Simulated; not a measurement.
Reactions of `BC1C[SiH]1Cl`.

Gas-phase electronic energies from the program, PBE0-D4/def2-TZVP geometries. CBS: MP2 limit from def2 TZ/QZ plus the TZ coupled-cluster correction, frozen cores. This one scheme is used for every species. DFT in def2-TZVPP. For Ga, Se outer-core shells are correlated without core-valence functions, which leaves a few kJ/mol of doubt a bond. Scalar relativity is left out up to krypton. Each species was taken in one conformer, which may not be the lowest.

```tsv
reaction	HF/CBS(def2) (eV)	B2PLYP (eV)	CCSD(T)/CBS(def2) (eV)
`B[C@H]1C[Si@H]1Cl` + `[OH][GaH2]` → `B[O][GaH2]` + `Cl[SiH]1CC1`	-1.20	-0.94	-0.83
`B[C@H]1C[Si@H]1Cl` + `C[Si](N)(O)F` → `BN[Si](C)(O)F` + `Cl[SiH]1CC1`	-1.03	-0.92	-0.87
`B[C@H]1C[Si@H]1Cl` + `B1C=C1` → `BB1C=C1` + `Cl[SiH]1CC1`	0.33	0.42	0.46
`B[C@H]1C[Si@H]1Cl` + `CC[SeH]` → `B[Se]CC` + `Cl[SiH]1CC1`	-0.51	-0.51	-0.51
`B[C@H]1C[Si@H]1Cl` + `Cl[SiH2][SeH]` → `B[Se][SiH2]Cl` + `Cl[SiH]1CC1`	-0.46	-0.42	-0.42
```

Largest T1 diagnostic: 0.016, for `B[O][GaH2]`.

Wall times of runs on species here: PBE0-D4/def2-TZVP vibrational analysis (9 runs), 16 s to 2.7 min each. They ran on 2 to 4 threads of various Arm Neoverse and Intel Xeon processors (where recorded). Some shared hosts; development build.
